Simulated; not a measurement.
Results of a calculation; reference values are marked as such.
Fr, configuration [Rn] 7s1. Level of theory: non-relativistic Kohn-Sham, exchange-only B88, spin-polarised, spherical densities, point nucleus; open shells are filled with parallel spins first (spin-orbit coupling, left out, can overturn this in heavy ions); relativity is left out, which matters for an element this heavy (a radial shooting solver on a logarithmic mesh with Libxc functionals).

Normalised radial functions P(r) = r R(r), r in bohr:

r	6s up
0.003051	0.0595
0.003609	0.0668
0.004236	0.0737
0.005011	0.0807
0.005927	0.0869
0.007011	0.0916
0.008228	0.0938
0.009733	0.0927
0.01151	0.0869
0.01362	0.0751
0.01611	0.0562
0.01891	0.0309
0.02237	-0.0030
0.02646	-0.0427
0.0313	-0.0844
0.03673	-0.1203
0.04345	-0.1461
0.05139	-0.1502
0.0608	-0.1244
0.07192	-0.0654
0.0844	0.0165
0.09984	0.1124
0.1181	0.1895
0.1397	0.2141
0.1639	0.1661
0.1939	0.0413
0.2294	-0.1235
0.2714	-0.2615
0.321	-0.3003
0.3767	-0.2078
0.4457	0.0050
0.5272	0.2545
0.6236	0.4265
0.7318	0.4329
0.8657	0.2483
1.024	-0.0784
1.211	-0.4368
1.433	-0.7143
1.682	-0.8396
1.989	-0.8157
2.353	-0.6725
2.784	-0.4776
3.267	-0.3012
3.864	-0.1606
4.571	-0.0731
5.407	-0.0280
6.397	-0.0088
7.507	-0.0023
8.88	-0.0004
10.5	-0.0001
12.43	0.0000
14.58	0.0000
17.25	0.0000
20.41	0.0000

6s up: eigenvalue -21.733 eV, 5 radial nodes at r = 0.0221, 0.0819, 0.203, 0.444, 0.987 bohr, <r> = 1.99 bohr, 90 % of the charge inside 2.86 bohr.

Run time: the run behind this took 0.58 s of wall time on one thread (processor not recorded).
